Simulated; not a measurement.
Input:

Input:
```yaml
crystal:
  periodic: [false, false, false]
  atoms:
    - {symbol: Sb, position_ang: [0.73895523, 0.42056291, 0.25356927]}
    - {symbol: Br, position_ang: [-0.88858656, 1.06228439, -1.43424961]}
    - {symbol: Br, position_ang: [-0.18817678, -1.67510462, 1.06476296]}
basis:
  gaussian:
    orbitals: def2-TZVPP
hamiltonian:
  xc: pbe
total_charge: 1
magnetization: {spin_polarized: false}
correlation: {method: rpa, electrons: outside_noble_gas}
```

Q: What final total energy does it print?

A: -5384.53801 Eh (RPA@PBE/def2-TZVPP). The basis has 146 functions.

It need not be the lowest isomer of its formula.
